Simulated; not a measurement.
The numbers below are computed, except where a source is named.
Yb4+, configuration [Xe] 4f12 (the NIST ground configuration). Code: a radial shooting solver on a logarithmic mesh with Libxc functionals. Model: scalar-relativistic Kohn-Sham, LDA (Slater exchange, Perdew-Wang correlation), spin-unpolarised, spherical densities, point nucleus.

Radial electron density D(r) = 4 pi r^2 rho(r):

```
   r/bohr * D(r) (the largest magnitude, 124, reaches the edge; | marks zero)
 0.003283 |              *
 0.004309 |                    *
 0.005701 |                          *
 0.007483 |                                 *
 0.009901 |                                       *
    0.013 |                                         *
   0.0172 |                                        *
  0.02257 |                                     *
  0.02986 |                                     *
   0.0392 |                                            *
  0.05186 |                                                     *
  0.06808 |                                                      *
  0.09007 |                                             *
   0.1182 |                                          *
   0.1564 |                                                 *
   0.2053 |                                            *
   0.2717 |                           *
   0.3566 |                        *
   0.4718 |                            *
   0.6193 |                   *
   0.8195 |          *
    1.076 |      *
    1.423 |   *
    1.868 |*
    2.472 *
    3.244 *
    4.293 *
```

D(r) has 4 maxima, at r = 0.0134, 0.0609, 0.168, 0.453 bohr, and minima at 0.0257, 0.110, 0.321 bohr, inside which lie 1.91, 11.11, 29.63 electrons.

Timing: the calculation behind this took 0.13 s of wall time on one thread (processor not recorded).
